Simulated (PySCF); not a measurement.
PySCF input for Al2(mu-F)2(OH)4 (Al2F2H4O4), SMILES [OH][Al]([OH])[F].[OH][Al]([OH])[F] (of the two monomers; the molecule is their bridged dimer), neutral, multiplicity 1, PBE0/pcSseg-1. Coordinates come from a B3LYP-D3(BJ)/def2-SVP optimisation. The isomer is the one that the SMILES or the coordinates give; other isomers of the formula were not compared. One conformer was computed; it need not be the lowest.

```python
import numpy as np
from pyscf import gto, scf, dft
from pyscf.prop.nmr import rks as nmr

mol = gto.M(
    atom='''
    Al   -0.00353809   -1.40452513    0.00000001
    Al    0.00353809    1.40452513   -0.00000001
    F    -0.00000000    0.00000001    1.17325919
    O     1.53485153   -2.11087105    0.00000000
    H     1.70758588   -3.05509239    0.00000000
    O    -1.43922021   -2.29572358   -0.00000000
    H    -2.34476267   -1.97836922    0.00000000
    F     0.00000000   -0.00000001   -1.17325919
    O     1.43922021    2.29572358    0.00000000
    H     2.34476267    1.97836922   -0.00000000
    O    -1.53485153    2.11087105   -0.00000000
    H    -1.70758588    3.05509239   -0.00000000
    ''',
    basis='pcSseg-1',
    charge=0,
    spin=0,
    max_memory=1600,
    verbose=3,
)
mf = dft.RKS(mol, xc='pbe0').density_fit(auxbasis='def2-universal-jkfit')
mf.grids.level = 3
mf.conv_tol = 1e-10
mf.max_cycle = 100
mf.kernel()
n = nmr.NMR(mf)
n.verbose = 2
n.max_cycle_cphf = 60
sigma = n.kernel()
print('atom   isotropic/ppm   span/ppm')
for i, s in enumerate(sigma):
    w = np.linalg.eigvalsh((s + s.T) / 2)
    print(f'{mol.atom_symbol(i):2s}{i + 1:3d} {w.mean():14.3f} {w[2] - w[0]:11.3f}')
```

Program output:

```
converged SCF energy = -987.497141203199
atom   isotropic/ppm   span/ppm
Al  1        508.419     159.943
Al  2        508.419     159.943
F   3        362.599      60.858
O   4        337.751      57.867
H   5         30.047      24.161
O   6        335.888      73.631
H   7         29.925      23.809
F   8        362.599      60.858
O   9        335.888      73.631
H  10         29.925      23.809
O  11        337.751      57.867
H  12         30.047      24.161
```

The run converged.

Cost: roughly 60 core-seconds.
